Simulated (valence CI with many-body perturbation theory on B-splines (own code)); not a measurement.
## Questions on Lv³⁴⁺

Calculated by configuration interaction combined with many-body perturbation theory (CI+MBPT): four valence electrons over a frozen Dirac-Fock core [Xe] 4f14 5d10, radial functions for each j: 8 s, 8 p, 9 d, 9 f, 6 g, 3 h, 2 i, with the one-electron correlation potential Σ1, the two-electron term Σ2, the three-electron term Σ3, Breit, model QED; selected CI, second order for the rest (own B-spline code, finite nucleus).

The last digits are not significant, and no measured levels were compared; by estimate large intervals hold to a few tenths of a per cent, small ones and those within an open d or f shell to about a per cent. Core correlation moves these levels by up to 15000 cm⁻¹, and in measured spectra 5 to 20 % of such shifts remained as error; rates that hang on mixing are uncertain with them. The start configuration was taken from a lighter ion of the sequence.

Levels are named by their leading jj configuration (3d3/2^4 stands for four electrons in 3d with j = 3/2), which in mixed levels can hold well under half, so a name can repeat and another be missing.

Rates and lifetimes use the calculated energies. Strong lines usually hold to 10 to 20 %, long lifetimes can be off by a factor of two.

Q: What is the ground level?

A: (5f5/2^4) J=4, composition 39 % 5f4 5I + 39 % 5f4 3H + 9 % 5f4 1G, g = 0.777.

Q: How well does LS coupling describe the low levels?

A: Among the lowest 20 levels the leading LS term, summed over configurations, holds 41 % on average. For single configurations the figures are 41 % in LS and 95 % in jj coupling. Terms mix most in the J = 4 level at 149430 cm⁻¹, where the leading one holds 23 %.

Q: Name the longest-lived excited levels whose lifetime is computed, and their main decay.

A: (5f5/2^4) J=2 at 21673 cm⁻¹ lives 112 s, mostly by E2 to (5f5/2^4) J=4; (5f5/2^3 5f7/2) J=8 at 102740 cm⁻¹ lives 4.93 s, mostly by M1 to (5f5/2^3 5f7/2) J=7; (5f5/2^3 5f7/2) J=7 at 99782 cm⁻¹ lives 902 ms, mostly by M1 to (5f5/2^3 5f7/2) J=6.

Q: What is the ionisation energy?

A: 1032.3 eV.

Q: Where does the other parity begin?

A: At (5f5/2^3 6s) J=4, 143560 cm⁻¹.

Time and hardware: the calculation behind this took 5.3 min on one thread of Intel Xeon 6975P-C (Granite Rapids). The host was shared with other jobs, which can slow a run.
